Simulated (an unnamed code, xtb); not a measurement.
PBE against PBE0 for H8O3Si3 (SMILES O[Si](O)([SiH3])O[SiH3]), multiplicity 1. Each level is taken at its own relaxed geometries (xtb for GFN2-xTB; the unnamed code for the rest; where no basis is named, def2-TZVP; DFT functionals carry a dispersion term only where D3 is named).

The structure compared is the lowest at PBE0 among those that both levels reach and that pass the checks made (modes over 15 cm⁻¹, clear bonding, no singlet with degenerate open orbitals and, where defined, T1 under 0.022 for singlets or 0.03 for open shells and <S²> within 0.1 of the pure value). Its geometry at PBE0:

```xyz
14

O     -1.3410    -0.1929    -1.5885
Si     0.1016    -0.2834    -0.8268
O      1.2594    -0.3230    -1.9897
Si     0.0550    -2.2020     0.5074
O      0.3993     1.0277     0.1034
Si    -0.2151     2.1303     1.1479
H     -1.3745     0.2840    -2.4207
H      2.1230     0.0219    -1.7580
H     -1.0158    -2.1026     1.5359
H     -0.1810    -3.4151    -0.3189
H      1.3603    -2.3529     1.2088
H     -1.1926     3.0083     0.4553
H      0.9099     2.9506     1.6600
H     -0.8885     1.4492     2.2840
```
Charge 0, spin multiplicity 1.

```json
[
 {"quantity": "O[Si](O)([SiH3])O[SiH3] (C1) above O[Si](O)([SiH3])O[SiH3] (C1) [another conformation, Si–O–Si–Si torsions 145° against 79°] (kcal/mol)", "GFN2-xTB": "-", "PBE": "0.1", "PBE0": "0.1", "PBE − PBE0": "0.0"},
 {"quantity": "mean O–H bond (Å)", "GFN2-xTB": "0.954", "PBE": "0.971", "PBE0": "0.959", "PBE − PBE0": "+0.012"},
 {"quantity": "mean O–Si bond (Å)", "GFN2-xTB": "1.627", "PBE": "1.656", "PBE0": "1.637", "PBE − PBE0": "+0.019"},
 {"quantity": "mean Si–H bond (Å)", "GFN2-xTB": "1.466", "PBE": "1.496", "PBE0": "1.486", "PBE − PBE0": "+0.009"},
 {"quantity": "mean Si–Si bond (Å)", "GFN2-xTB": "2.279", "PBE": "2.347", "PBE0": "2.337", "PBE − PBE0": "+0.009"},
 {"quantity": "highest mode (cm⁻¹)", "GFN2-xTB": "3691", "PBE": "3760", "PBE0": "3924", "PBE − PBE0": "-164"},
 {"quantity": "harmonic zero-point energy (kcal/mol)", "GFN2-xTB": "49.84", "PBE": "50.88", "PBE0": "52.66", "PBE − PBE0": "-1.78"}
]
```

A dash: that level gave no like point that passes the checks.

Energy differences are electronic, without zero-point terms. The ab initio and DFT runs are restricted. Only some starts were tried; other isomers or loose complexes may lie lower. Modes are matched by rank, not by symmetry. 

PBE0 is itself an approximate functional, so these are differences between two approximations. Differences are taken before rounding.
Bonds are judged by distance (1.2 times the sum of covalent radii, 1.32 for bridging hydrogen, 1.5 where pieces are held stiffly; atoms across a flat four-ring of two O, N, S or halogen bridges, and doubly bridged s-block atoms, are not joined).
